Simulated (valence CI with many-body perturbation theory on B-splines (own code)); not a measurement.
Rf97+: electric-dipole lines

Method: valence CI with perturbative core correlation (CI+MBPT): five valence electrons over a frozen Dirac-Fock core [He], a basis of 11 s, 11 p, 10 d, 8 f, 5 g, 2 h functions for each j, with the one-electron correlation potential Σ1 (screened to all orders), the two-electron term Σ2, the three-electron term Σ3, Breit, model QED; selected single and double excitations, second order for the rest, scaled by the run's own slope (own B-spline code, finite nucleus).

No measured spectrum was set against this ion. As an estimate, large intervals hold to a few tenths of a per cent, small ones and those within an open d or f shell to about a per cent. Among the levels kept, up to 6800 cm⁻¹ of a level comes from second order outside the variational space, and about a tenth of that is noise between levels of different J, which matters for small intervals.

Lines 151 to 200 of 600 in falling wavelength, among levels below 31673 eV, chosen from the strongest by gf and those to the six lowest levels. Wavelengths and rates use the calculated energies. Electric multipoles are in the length gauge, E1 and E2 with the static RPA response of the core. Weak lines are less certain than strong ones. Lines between different terms over intervals too small for the method are left out, as are lines whose strength nearly cancels. The highest levels of a list are the least certain.

Levels are named by their leading jj configuration (3d3/2^4 stands for four electrons in 3d with j = 3/2), which in mixed levels can hold well under half, so a name can repeat and another be missing. Letters in brackets count levels of one name in rising energy.

| λ vac (nm) | Upper | Lower | A (s⁻¹) | S (a.u.) |
| --- | --- | --- | --- | --- |
| 1.755 | (2s 2p1/2^2 2p3/2 3p3/2) J=5/2 [b] | (2s^2 2p1/2 2p3/2 3p3/2) J=5/2 [a] | 7.34e+10 | 1.18e-03 |
| 1.746 | (2s 2p1/2^2 2p3/2 3s) J=3/2 [b] | (2s^2 2p1/2 2p3/2 3s) J=5/2 | 9.83e+10 | 1.03e-03 |
| 1.704 | (2s 2p1/2^2 2p3/2 3p3/2) J=3/2 [b] | (2s^2 2p1/2 2p3/2 3p3/2) J=3/2 [a] | 4.36e+10 | 4.25e-04 |
| 1.695 | (2s 2p1/2^2 2p3/2 3p3/2) J=3/2 [b] | (2s^2 2p1/2 2p3/2 3p3/2) J=1/2 [a] | 3.67e+10 | 3.54e-04 |
| 1.681 | (2s 2p1/2^2 2p3/2 3p3/2) J=1/2 [b] | (2s^2 2p1/2 2p3/2 3p3/2) J=3/2 [a] | 1.23e+11 | 5.75e-04 |
| 1.665 | (2s 2p1/2^2 2p3/2 3d5/2) J=3/2 [b] | (2s 2p1/2^2 2p3/2 3p3/2) J=1/2 [a] | 7.53e+10 | 6.86e-04 |
| 1.652 | (2s 2p1/2^2 2p3/2 3d5/2) J=5/2 [b] | (2s 2p1/2^2 2p3/2 3p3/2) J=5/2 [a] | 3.40e+10 | 4.55e-04 |
| 1.614 | (2s 2p1/2^2 2p3/2^2) J=3/2 | (2s^2 2p1/2 2p3/2^2) J=5/2 | 1.76e+11 | 1.46e-03 |
| 1.586 | (2s 2p1/2^2 2p3/2^2) J=1/2 | (2s^2 2p1/2 2p3/2^2) J=3/2 | 1.83e+07 | 7.20e-08 |
| 1.581 | (2s 2p1/2^2 2p3/2^2) J=3/2 | (2s^2 2p1/2 2p3/2^2) J=3/2 | 4.84e+10 | 3.78e-04 |
| 1.580 | (2s 2p1/2^2 2p3/2 3d5/2) J=3/2 [b] | (2s 2p1/2^2 2p3/2 3p3/2) J=3/2 [a] | 4.20e+10 | 3.27e-04 |
| 1.554 | (2p1/2^2 2p3/2^3) J=3/2 | (2s 2p1/2 2p3/2^3) J=5/2 | 2.95e+11 | 2.19e-03 |
| 1.480 | (2p1/2^2 2p3/2^3) J=3/2 | (2s 2p1/2 2p3/2^3) J=3/2 [a] | 6.60e+10 | 4.22e-04 |
| 1.472 | (2s^2 2p1/2^2 4p3/2) J=3/2 | (2s 2p1/2^2 2p3/2 3p1/2) J=1/2 | 8.25e+10 | 5.20e-04 |
| 1.294 | (2s^2 2p1/2^2 4d3/2) J=3/2 | (2s^2 2p1/2^2 4p1/2) J=1/2 | 1.20e+13 | 5.16e-02 |
| 1.265 | (2s^2 2p1/2^2 4p3/2) J=3/2 | (2s^2 2p1/2^2 4s) J=1/2 | 1.46e+13 | 5.82e-02 |
| 1.152 | (2s^2 2p1/2^2 4d3/2) J=3/2 | (2s 2p1/2^2 2p3/2 3s) J=1/2 | 1.40e+11 | 4.21e-04 |
| 0.8793 | (2s^2 2p1/2^2 6p1/2) J=1/2 | (2s^2 2p1/2^2 5d3/2) J=3/2 | 2.95e+13 | 1.98e-02 |
| 0.8771 | (2s^2 2p1/2^2 6s) J=1/2 | (2s^2 2p1/2^2 5p3/2) J=3/2 | 4.67e+13 | 3.11e-02 |
| 0.7938 | (2s^2 2p1/2^2 6p3/2) J=3/2 | (2s^2 2p1/2^2 5d5/2) J=5/2 | 1.33e+13 | 1.31e-02 |
| 0.7927 | (2s^2 2p1/2^2 6d3/2) J=3/2 | (2s^2 2p1/2^2 5f5/2) J=5/2 | 6.20e+12 | 6.10e-03 |
| 0.7854 | (2s^2 2p1/2^2 6d5/2) J=5/2 | (2s^2 2p1/2^2 5f7/2) J=7/2 | 4.64e+12 | 6.65e-03 |
| 0.7828 | (2s^2 2p1/2^2 6f5/2) J=5/2 | (2s^2 2p1/2^2 5g7/2) J=7/2 | 1.41e+12 | 2.00e-03 |
| 0.7828 | (2s^2 2p1/2^2 6f7/2) J=7/2 | (2s^2 2p1/2^2 5g9/2) J=9/2 | 1.23e+12 | 2.32e-03 |
| 0.7746 | (2s^2 2p1/2^2 6h9/2) J=9/2 | (2s^2 2p1/2^2 5g9/2) J=9/2 | 3.32e+12 | 7.61e-03 |
| 0.7695 | (2s^2 2p1/2^2 6h11/2) J=11/2 | (2s^2 2p1/2^2 5g9/2) J=9/2 | 1.52e+14 | 4.09e-01 |
| 0.7686 | (2s^2 2p1/2^2 6g7/2) J=7/2 | (2s^2 2p1/2^2 5f7/2) J=7/2 | 3.66e+12 | 6.57e-03 |
| 0.7626 | (2s^2 2p1/2^2 6d5/2) J=5/2 | (2s^2 2p1/2^2 5f5/2) J=5/2 | 1.90e+11 | 2.50e-04 |
| 0.7615 | (2s^2 2p1/2^2 6h9/2) J=9/2 | (2s^2 2p1/2^2 5g7/2) J=7/2 | 1.50e+14 | 3.28e-01 |
| 0.7611 | (2s^2 2p1/2^2 6g9/2) J=9/2 | (2s^2 2p1/2^2 5f7/2) J=7/2 | 1.02e+14 | 2.22e-01 |
| 0.7545 | (2s^2 2p1/2^2 6f5/2) J=5/2 | (2s^2 2p1/2^2 5d5/2) J=5/2 | 4.59e+12 | 5.84e-03 |
| 0.7468 | (2s^2 2p1/2^2 6g7/2) J=7/2 | (2s^2 2p1/2^2 5f5/2) J=5/2 | 9.98e+13 | 1.64e-01 |
| 0.7429 | (2s^2 2p1/2^2 6p3/2) J=3/2 | (2s^2 2p1/2^2 5d3/2) J=3/2 | 1.06e+12 | 8.60e-04 |
| 0.7421 | (2s^2 2p1/2^2 6f7/2) J=7/2 | (2s^2 2p1/2^2 5d5/2) J=5/2 | 6.56e+13 | 1.06e-01 |
| 0.7269 | (2s^2 2p1/2^2 6d3/2) J=3/2 | (2s^2 2p1/2^2 5p3/2) J=3/2 | 7.44e+12 | 5.64e-03 |
| 0.7084 | (2s^2 2p1/2^2 6f5/2) J=5/2 | (2s^2 2p1/2^2 5d3/2) J=3/2 | 5.99e+13 | 6.31e-02 |
| 0.7015 | (2s^2 2p1/2^2 6d5/2) J=5/2 | (2s^2 2p1/2^2 5p3/2) J=3/2 | 3.65e+13 | 3.73e-02 |
| 0.6637 | (2s^2 2p1/2^2 6s) J=1/2 | (2s^2 2p1/2^2 5p1/2) J=1/2 | 1.20e+13 | 3.45e-03 |
| 0.6446 | (2s^2 2p1/2^2 6p1/2) J=1/2 | (2s^2 2p1/2^2 5s) J=1/2 | 2.89e+13 | 7.65e-03 |
| 0.5739 | (2s^2 2p1/2^2 6d3/2) J=3/2 | (2s^2 2p1/2^2 5p1/2) J=1/2 | 1.40e+13 | 5.22e-03 |
| 0.5682 | (2s^2 2p1/2^2 6p3/2) J=3/2 | (2s^2 2p1/2^2 5s) J=1/2 | 4.98e+12 | 1.80e-03 |
| 0.5630 | (2s 2p1/2^2 2p3/2 3p3/2) J=3/2 [a] | (2s 2p1/2^2 2p3/2 3s) J=3/2 [b] | 5.69e+11 | 2.00e-04 |
| 0.5575 | (2s 2p1/2^2 2p3/2 3p3/2) J=3/2 [a] | (2s 2p1/2^2 2p3/2 3s) J=1/2 | 6.25e+11 | 2.14e-04 |
| 0.5559 | (2s 2p1/2^2 2p3/2 3p3/2) J=5/2 [a] | (2s 2p1/2^2 2p3/2 3s) J=3/2 [b] | 2.82e+12 | 1.43e-03 |
| 0.5531 | (2s^2 2p1/2 2p3/2 3d3/2) J=3/2 [a] | (2s^2 2p1/2 2p3/2 3p1/2) J=3/2 [b] | 2.96e+12 | 9.90e-04 |
| 0.5530 | (2s 2p1/2^2 2p3/2 3p3/2) J=1/2 [a] | (2s 2p1/2^2 2p3/2 3s) J=3/2 [b] | 5.62e+12 | 9.38e-04 |
| 0.5496 | (2s^2 2p1/2 2p3/2 3d3/2) J=1/2 [a] | (2s^2 2p1/2 2p3/2 3p1/2) J=3/2 [b] | 1.27e+12 | 2.09e-04 |
| 0.5477 | (2s 2p1/2^2 2p3/2 3p3/2) J=1/2 [a] | (2s 2p1/2^2 2p3/2 3s) J=1/2 | 4.53e+12 | 7.35e-04 |
| 0.5455 | (2s^2 2p1/2 2p3/2 3d3/2) J=5/2 [b] | (2s^2 2p1/2 2p3/2 3p1/2) J=3/2 [b] | 2.34e+13 | 1.12e-02 |
| 0.5442 | (2s^2 2p1/2 2p3/2 3d3/2) J=3/2 [b] | (2s^2 2p1/2 2p3/2 3p1/2) J=3/2 [b] | 2.24e+13 | 7.13e-03 |

Cost: the run behind this took 76 s of wall time on one thread of Intel Xeon 6975P-C (Granite Rapids). The host was shared, so the time is rough.
